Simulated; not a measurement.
`FC[Se][SiH3]` + `C#CCCN` → `NC[Se][SiH3]` + `C#CCCF`  (formal exchange of groups at the Se–C bond)

Computed with an electronic-structure code on PBE0-D4/def2-TZVP structures; ΔE is electronic, products minus reactants. CCSD(T)/CBS adds triple-zeta CCSD(T) − MP2 to the extrapolated MP2 energy (def2 sets, frozen cores). Functionals use def2-TZVPP. For Se outer-core shells are correlated without core-valence functions, which leaves a few kJ/mol of doubt a bond. Scalar relativity is left out up to krypton. One conformer a species, not always the lowest.

```
       species  PBE0 energy (Eh)
`FC[Se][SiH3]`       -2831.52530
      `C#CCCN`        -211.13665
`NC[Se][SiH3]`       -2787.65269
      `C#CCCF`        -255.01244
```

(1) Work out ΔE.

Largest T1 diagnostic among the species: 0.011.

## Answers

(1) ΔE = (-2787.65269) + (-255.01244) − (-2831.52530) − (-211.13665) = -0.00318 Eh = -0.09 eV. CCSD(T)/CBS gives -0.11 eV.

The D4 term adds −0.04 eV with B3LYP and −0.02 eV with PBE0; it sums over pairs of atoms, weighted by their polarisabilities, and B3LYP, whose exchange is more repulsive, gets the larger term. In def2-TZVPP, CCSD(T) changes the Hartree–Fock value by −0.04 eV (the triples alone add −0.00 eV) and MP2 changes it by −0.05 eV.

B3LYP here is the variant with VWN-RPA as its local correlation; programs differ in this.

Wall-clock times of runs on species here (9 to 12 atoms): PBE0-D4/def2-TZVPP single point (4 runs), 2.1 to 3.8 s each; CCSD(T)/def2-TZVPP single point (4 runs), 82 s to 3.6 min each. They ran on 4 threads of various AMD EPYC and Arm Neoverse processors (where recorded). Some hosts were shared with other jobs. The program was a development build.
